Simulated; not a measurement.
Relaxations of different proposals for one formula. SrH2. Multiplicity 1 throughout.

The numbers are results of Hartree-Fock/def2-TZVP with def2 ECPs, restricted, not measurements.

```csv
,start,first stationary point,final structure,point group,ΔE (kcal/mol)
A,bent 120,minimum,"same bonds, bent, 143°",C2v,0.0
B,bent 90,minimum,"same bonds, bent, 143°",C2v,0.0
C,bent 150,minimum,"same bonds, bent, 144°",C2v,0.0
D,linear,saddle of order 2 (D∞h; linear; against the end: sorted bond angles differing by up to 36°),"same bonds, bent, 144°",C2v,0.0
```

A symmetric start tends to keep its symmetry and may stop on a saddle point; such points were followed down their imaginary modes. ΔE is the electronic energy of the final structure above the lowest one found. Bonds are judged by distance (1.2 times the sum of covalent radii, 1.32 for bridging hydrogen, 1.5 where pieces are held stiffly; atoms across a flat four-ring of two O, N, S or halogen bridges, and doubly bridged s-block atoms, are not joined). These are local relaxations, not a global search.
